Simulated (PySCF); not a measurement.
**Th⁴⁵⁺: fine-structure interval**

Th⁴⁵⁺ [Kr] 4d9 [4d3/2^4 4d5/2^5, M_J = 5/2] → Th⁴⁵⁺ [Kr] 4d9 [4d3/2^3 4d5/2^6, M_J = 3/2], as a difference of total energies. Computed with PySCF 2.14 in an even-tempered Gaussian basis (16 s from 6 bohr⁻², ratio 2.8; 14 p from 7.8 bohr⁻², ratio 2.8; 9 d from 7.8 bohr⁻², ratio 2.8; 3 f from 34 bohr⁻², ratio 3), with the two-component X2C-1e Hamiltonian. Correlated levels: [Ar] 3d10 frozen; the 90 highest virtual spinors dropped. "Screened" scales the spin-orbit matrix elements by Boettger's factors to mimic the two-electron term; Breit and QED terms are absent.

```tsv
method	fine-structure interval (cm⁻¹)
GHF (screened spin-orbit)	407750
GMP2 (screened spin-orbit)	408320
GHF (bare spin-orbit)	459440
```
